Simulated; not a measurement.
A set of 12 reactions (ligand exchange), with CCSD(T)/CBS values in kJ/mol:

| reaction | ΔE |
| --- | --- |
| `O=COC(F)[SiH3]` + `[CH3][Al]([F])[SH]` → `[CH3][Al]([F])[S][SiH3]` + `O=COCF` | -90.6 |
| `BCB(C)C` + `O=CO` → `CB(C)OC=O` + `BC` | -89.7 |
| `[CH3][Zn][CH2][CH2][GeH3]` + `CNC` → `[CH3][Zn][N](C)C` + `C[CH2][GeH3]` | -37.0 |
| `[OH][Al]([Br])[Br]` + NH₃ → `[NH2][Al]([OH])[Br]` + HBr | 71.4 |
| `[SiH]N([SiH3])[SiH3]` + H–F → `F[SiH]` + `[SiH3]N[SiH3]` | -37.0 |
| `C[O][SnH]([CH3])[SeH]` + `OCC(F)(F)F` → `C[O][SnH]([CH3])[O]CC(F)(F)F` + H₂Se | 49.9 |
| `CNBF` + H₂S → `FBS` + CH₃NH₂ | 63.4 |
| `F[CH2][AlH][SiH3]` + H₂S → `[SiH3][AlH][SH]` + `CF` | -148.2 |
| `[SiH3][SiH2][GaH2]` + H₂Te → `[SiH3][SiH2][TeH]` + `[GaH3]` | -35.6 |
| `B[NH][GeH3]` + `NB(O)Cl` → `BOB(N)Cl` + `[NH2][GeH3]` | 28.3 |
| `CN[SiH2]C=O` + `C=N` → `C=N[SiH2]NC` + `C=O` | -60.8 |
| `C[SiH](F)CF` + `N[SiH](Cl)Cl` → `C[SiH](F)N[SiH](Cl)Cl` + `CF` | -97.6 |

Gas-phase electronic energies from the program, PBE0-D4/def2-TZVP geometries. CBS: MP2 limit from def2 TZ/QZ plus the TZ coupled-cluster correction, frozen cores. Small cases extrapolate CCSD(T) itself. DFT in def2-TZVPP. B3LYP here is the variant with VWN-RPA as its local correlation; programs differ in this. Elements past krypton have def2 core potentials. For Br, Ga, Ge, Se, Sn, Te outer-core shells are correlated without core-valence functions, which leaves a few kJ/mol of doubt a bond. Scalar relativity is left out up to krypton. One conformer a species, not always the lowest.

Problem. Give the mean, mean absolute and largest difference (level minus CCSD(T)/CBS, kJ/mol) for: r2SCAN-D4, PBE0-D4, B3LYP-D4, ωB97M-V, PBE0, B3LYP, HF/def2-TZVPP, MP2/def2-TZVPP, SCS-MP2/def2-TZVPP, CCSD(T)/def2-TZVPP, SCS-MP2/def2-QZVPP, HF/CBS(def2), MP2/CBS(def2), CCSD/CBS(def2). (Best estimate.)

Solution. Computed: 
```tsv
level	mean	mean absolute	largest
r2SCAN-D4	0.5	2.1	4.6
PBE0-D4	3.1	3.9	9.2
B3LYP-D4	-0.1	3.0	-5.9
ωB97M-V	0.5	2.8	-8.4
PBE0	3.3	4.8	13.3
B3LYP	0.2	6.7	-22.9
HF/def2-TZVPP	-6.7	8.9	-32.4
MP2/def2-TZVPP	-1.8	3.7	-7.4
SCS-MP2/def2-TZVPP	-2.7	2.8	-5.7
CCSD(T)/def2-TZVPP	-0.1	2.0	6.2
SCS-MP2/def2-QZVPP	-2.9	3.0	-7.3
HF/CBS(def2)	-7.5	9.3	-34.5
MP2/CBS(def2)	-1.6	4.9	-11.6
CCSD/CBS(def2)	-0.7	1.4	-7.4
```

The largest T1 diagnostic in the set is 0.016, for `O=CO` (customary mark 0.02).

CCSD(T)/CBS is a level of theory with its own doubt, and the functionals carry their triple-zeta basis error, so these figures describe this set and don't rank the functionals.

Wall-clock times of runs on species here (2 to 19 atoms): PBE0-D4/def2-TZVPP single point (46 runs), 0.15 to 8.5 s each on 2 to 6 threads, plus one NVIDIA H100 GPU for 4 of the runs; B97M-V/def2-TZVPP single point (37 runs), 0.45 to 20 s each on 2 to 6 threads, plus one NVIDIA H100 GPU for 2 of the runs; MP2/def2-QZVPP single point (25 runs), 4.9 to 35 s each on 2 to 6 threads, plus one NVIDIA H100 GPU for 3 of the runs; PBE0-D4/def2-TZVP vibrational analysis (36 runs), 1.2 s to 3.7 min each on 2 to 4 threads, plus one NVIDIA H100 GPU for 3 of the runs. They ran on various AMD EPYC and Arm Neoverse processors (where recorded). Some hosts and some GPUs were shared with other jobs. The program was a development build.
